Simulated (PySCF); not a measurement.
## Eu(Cp)3 at several levels of theory

Computed with PySCF 2.14.0 (density fitting, no spin-orbit coupling) at the geometry relaxed with r2SCAN:

```xyz
31
Eu(Cp)3 (singlet in the valence; each metal's 4f electrons, 6 of them, lie in its core potential, out of spins and levels)
Eu    0.0000    0.0000    0.0000
C     2.4984   -1.2166    0.0000
C     2.4695   -0.3845   -1.1470
C     2.4622    0.9711   -0.7077
C     2.4622    0.9711    0.7077
C     2.4695   -0.3845    1.1470
H     2.5252   -2.3063    0.0000
H     2.5069   -0.7223   -2.1856
H     2.4748    1.8521   -1.3518
H     2.4748    1.8521    1.3518
H     2.5069   -0.7223    2.1856
C    -0.1955    2.7720    0.0000
C    -0.9018    2.3308   -1.1470
C    -2.0721    1.6468   -0.7077
C    -2.0721    1.6468    0.7077
C    -0.9018    2.3308    1.1470
H     0.7347    3.3401    0.0000
H    -0.6279    2.5322   -2.1856
H    -2.8413    1.2172   -1.3518
H    -2.8413    1.2172    1.3518
H    -0.6279    2.5322    2.1856
C    -2.3028   -1.5553    0.0000
C    -1.5677   -1.9464   -1.1470
C    -0.3901   -2.6179   -0.7077
C    -0.3901   -2.6179    0.7077
C    -1.5677   -1.9464    1.1470
H    -3.2599   -1.0337    0.0000
H    -1.8790   -1.8098   -2.1856
H     0.3666   -3.0693   -1.3518
H     0.3666   -3.0693    1.3518
H    -1.8790   -1.8098    2.1856
```

```
 level                                              basis    state  HOMO (eV)  gap (eV)  charge on Eu1 (e)  population of f-type functions on Eu1 (polarisation alone where 4f lies in the core)  dipole about the centre of mass (D)  largest force component (eV/Å)
r2SCAN  Eu lcecp-1-SVP with ECP52, C def2-SVP, H def2-SVP  singlet      -5.00      2.89               0.72                                                                                  0.05                                 0.00                            0.01
  PBE0                                           the same  singlet      -5.74      4.30               0.74                                                                                  0.06                                 0.00                            0.21
   PBE                                           the same  singlet      -4.81      2.59               0.45                                                                                  0.06                                 0.00                            0.23
 wB97X                                           the same  singlet      -7.84      8.11               0.70                                                                                  0.06                                 0.00                            0.30
```

In the lcecp rows the 4f levels are missing from HOMO and gap, and the state counts the valence alone.

Charges are Mulliken's, which hang on the basis. The relaxation used the grid (50, 194), these runs (75, 302) or, all-electron (x2c bases, spin-free X2C Hamiltonian), (99, 590).

**Question.** What does HF with Eu lcecp-1-SVP with ECP52, C def2-SVP, H def2-SVP give here?

**Answer.** state singlet, HOMO (eV) -7.48, gap (eV) 8.90, charge on Eu1 (e) 1.28, population of f-type functions on Eu1 (polarisation alone where 4f lies in the core) 0.06, dipole about the centre of mass (D) 0.00, largest force component (eV/Å) 0.47. Time: 27 s on 8 threads of Arm Neoverse V1 (shared host), from an already converged density.

In the first row's basis the gap widens with exact exchange: 2.6 to 2.9 eV for PBE, r2SCAN (none); 4.3 eV for PBE0 (a fixed share); 8.1 to 8.9 eV for wB97X, Hartree–Fock (rising or full at long range).

No frequency check is given that shows the relaxed geometry to be a minimum. An lcecp potential fixes the number of 4f electrons, so in runs with it no electron can move into or out of that shell.
